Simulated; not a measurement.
Ideal-gas functions of F₃H₂Si₂ (`F[SiH][SiH](F)F`) radical at 400 K and 1 bar, from a frequency run at PBE0-D4/def2-TZVP.

Molar mass 115.18 g/mol, point group C1 (symmetry number 1), electronic degeneracy 2, moments of inertia 91.497, 287.776, 351.077 u Å². Harmonic wavenumbers (cm⁻¹, unscaled): 46, 106, 202, 211, 322, 433, 526, 769, 796, 816, 858, 890, 950, 2193, 2234.

Use S(trans) = R[1.5 ln M + 2.5 ln T − 1.1517]; rotational temperatures θ = 24.2544 K / I; S(rot) = R[ln(√π/σ · √(T³/θAθBθC)) + 1.5]; for each mode x = 1.438777 ν̃/T, S = R[x/(eˣ − 1) − ln(1 − e⁻ˣ)] and H = RT x/(eˣ − 1); 1 cm⁻¹ = 0.0119627 kJ/mol; R = 8.31446 J/(mol·K).

By hand: the entropy, in J/(mol·K).

Translation 174.2. Rotation: θ = 0.2651, 0.0843, 0.0691 K, giving 118.9. Vibration, mode by mode: 23.28, 16.38, 11.15, 10.80, 7.54, 5.42, 4.15, 2.08, 1.93, 1.82, 1.62, 1.48, 1.24, 0.03, 0.02, in all 89.0. Electronic 5.8. Sum 387.9 J/(mol·K).

By hand: H − E and G − E in kJ/mol, counted from the electronic energy.

Zero-point energy ½ × 11352 × 0.0119627 = 67.9; thermal vibration 17.6; translation, rotation and pV give 4 RT = 13.3. H − E = 98.8 kJ/mol, and G − E = 98.8 − 400 × 387.9/1000 = -56.4 kJ/mol.

Vibration gives 23 % of the entropy, 39.7 J/(mol·K) of it from the modes under 150 cm⁻¹: soft modes count most, and the harmonic formula is weakest for them. The sum counts one conformer and one mirror image; others add a mixing term.

Wall times of runs on this molecule (7 atoms): PBE0-D4/def2-TZVP relaxation, 26 s; PBE0-D4/def2-TZVP vibrational analysis, 86 s. They ran on 4 threads of Arm Neoverse V1. The hosts were shared with other jobs. The program was a development build.
